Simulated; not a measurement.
Species: Ru. Configuration: [Kr] 4d7 5s1.

All-electron calculation, scalar-relativistic Kohn-Sham, LDA (Slater exchange, VWN5 correlation), spin-unpolarised, spherical densities, point nucleus. Program: a radial shooting solver on a logarithmic mesh with Libxc functionals.

Energy parts (hartree):
total: -4526.29632
kinetic: 4679.29981
electron-nucleus: -10923.28948
Hartree: 1846.55680
exchange-correlation: -128.86345

Orbitals (lengths in bohr, moments of r in powers of bohr; <r^-3> diverges for s and p1/2; r(90%) holds 90 % of the orbital's charge):
| orbital | occ. | eigenvalue (hartree) | r(90%) | <r^-3> |
|---|---|---|---|---|
| 1s | 2 | -805.1241 | 0.0600 | - |
| 2s | 2 | -115.7897 | 0.225 | - |
| 2p | 6 | -103.7767 | 0.207 | 2997 |
| 3s | 2 | -20.37080 | 0.595 | - |
| 3p | 6 | -16.42326 | 0.609 | 514.4 |
| 3d | 10 | -10.05041 | 0.612 | 69.36 |
| 4s | 2 | -2.80926 | 1.48 | - |
| 4p | 6 | -1.71002 | 1.68 | 79.75 |
| 4d | 7 | -0.19854 | 2.82 | 5.316 |
| 5s | 1 | -0.16572 | 5.06 | - |

The highest occupied level is 5s at -4.509 eV. The density falls to 0.001 e/bohr^3 at r = 4.50 bohr. For comparison, the ionisation energy in NIST's Atomic Spectra Database is 7.361 eV (measured). In exact Kohn-Sham theory the highest level is minus the ionisation energy, but local and semilocal functionals leave it too shallow, through self-interaction and a potential that decays too fast; potentials with the right tail come closer. Summed over all electrons, <r^2> = 53.03 bohr^2, which gives a Langevin (diamagnetic) susceptibility term of -42 x 10^-6 cm^3/mol.

Beside tabulated values, note that spin-unpolarised runs miss the spin-polarisation part of the exchange energy of open shells.

Time and hardware: the run behind this needed 0.11 s of wall time on one thread (processor not recorded).
